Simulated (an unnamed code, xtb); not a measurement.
**Relative energy of two isomers of C2H4BFO2**

We compare a, `F[C@@H]1COBO1`, a singlet, with b, `C=COB(O)F`, a singlet. Both are isolated molecules in the gas phase, relaxed with PBE-D3(BJ)/def2-SVP; the shapes shown needn't be the lowest conformers.

a (Å):

```yaml
atoms:
  - { symbol: C, position_ang: [-0.8932, -0.2350, 1.3059] }
  - { symbol: C, position_ang: [-0.8539, -1.1815, 2.5237] }
  - { symbol: B, position_ang: [1.1097, -0.0945, 2.3356] }
  - { symbol: F, position_ang: [-1.7431, 0.8249, 1.5453] }
  - { symbol: O, position_ang: [0.3975, -0.9142, 3.1685] }
  - { symbol: O, position_ang: [0.4234, 0.2498, 1.1830] }
  - { symbol: H, position_ang: [-1.2119, -0.7068, 0.3515] }
  - { symbol: H, position_ang: [-1.6975, -0.9645, 3.2093] }
  - { symbol: H, position_ang: [-0.8938, -2.2496, 2.2231] }
  - { symbol: H, position_ang: [2.2323, 0.2788, 2.5678] }
```

b (Å):

```yaml
atoms:
  - { symbol: C, position_ang: [2.8450, 1.0314, -0.6805] }
  - { symbol: C, position_ang: [1.7512, 0.4074, -0.2187] }
  - { symbol: B, position_ang: [0.4965, -0.5349, 1.6011] }
  - { symbol: F, position_ang: [0.4719, -0.7771, 2.9216] }
  - { symbol: O, position_ang: [1.6042, 0.1024, 1.1100] }
  - { symbol: O, position_ang: [-0.5359, -0.9081, 0.7913] }
  - { symbol: H, position_ang: [2.9291, 1.2601, -1.7510] }
  - { symbol: H, position_ang: [3.6632, 1.3198, -0.0045] }
  - { symbol: H, position_ang: [0.9106, 0.1029, -0.8663] }
  - { symbol: H, position_ang: [-1.2466, -1.3486, 1.2888] }
```

Which of the two would you expect CCSD(T)/def2-SVP + ΔMP2/def2-TZVPP electronic energies to favour?

Structure b; the calculation gives E(b) − E(a) = −37.5 kcal/mol.

The same difference at several levels:

```json
{"level": "GFN2-xTB", "geometry": "GFN2-xTB", "E(b) − E(a) (kcal/mol)": "−8.3", "departure from the last row (kcal/mol)": "+29.1", "job, with rough time for the two": "optimisation"}
{"level": "HF/STO-3G", "geometry": "GFN2-xTB", "E(b) − E(a) (kcal/mol)": "+7.7", "departure from the last row (kcal/mol)": "+45.1", "job, with rough time for the two": "single point, 0.48 s"}
{"level": "r2SCAN-D4/def2-SVP", "geometry": "GFN2-xTB", "E(b) − E(a) (kcal/mol)": "−35.2", "departure from the last row (kcal/mol)": "+2.2", "job, with rough time for the two": "single point, 3.1 s"}
{"level": "PBE-D3(BJ)/def2-SVP", "geometry": "PBE-D3(BJ)/def2-SVP", "E(b) − E(a) (kcal/mol)": "−33.3", "departure from the last row (kcal/mol)": "+4.2", "job, with rough time for the two": "optimisation, 23 s"}
{"level": "HF/def2-SVP", "geometry": "PBE-D3(BJ)/def2-SVP", "E(b) − E(a) (kcal/mol)": "−39.2", "departure from the last row (kcal/mol)": "−1.8", "job, with rough time for the two": "part of the CCSD(T) run"}
{"level": "MP2/def2-SVP", "geometry": "PBE-D3(BJ)/def2-SVP", "E(b) − E(a) (kcal/mol)": "−39.4", "departure from the last row (kcal/mol)": "−2.0", "job, with rough time for the two": "part of the CCSD(T) run"}
{"level": "CCSD(T)/def2-SVP", "geometry": "PBE-D3(BJ)/def2-SVP", "E(b) − E(a) (kcal/mol)": "−38.0", "departure from the last row (kcal/mol)": "−0.6", "job, with rough time for the two": "single point"}
{"level": "CCSD(T)/def2-SVP + ΔMP2/def2-TZVPP", "geometry": "PBE-D3(BJ)/def2-SVP", "E(b) − E(a) (kcal/mol)": "−37.5", "departure from the last row (kcal/mol)": "", "job, with rough time for the two": "single point, 34 s"}
```

As drawn, b has 1 C=C, 1 B–F, 1 O–H in place of 1 C–F, 1 C–C, 1 C–O, 1 B–H. Structure a has a 5-membered ring, b no ring.

HF/STO-3G puts the two in the other order. The largest departure from CCSD(T)/def2-SVP + ΔMP2/def2-TZVPP is that of HF/STO-3G, 45.1 kcal/mol. The last row adds to CCSD(T) the change of the MP2 difference between the two basis sets, here +0.6 kcal/mol.

With harmonic frequencies from PBE-D3(BJ)/def2-SVP (ideal gas, rigid rotor, one conformer each, 298.15 K, 1 atm): on the last row, ΔE + ΔZPE = −38.5, ΔH = −37.6, ΔG = −39.7 kcal/mol.

The correlated steps freeze 6 core orbitals. Mirror images aren't counted in ΔG. Run with the unnamed code, xtb 6.7.1; the last row on 2 threads of Intel(R) Xeon(R) Processor @ 2.70GHz on a shared host.
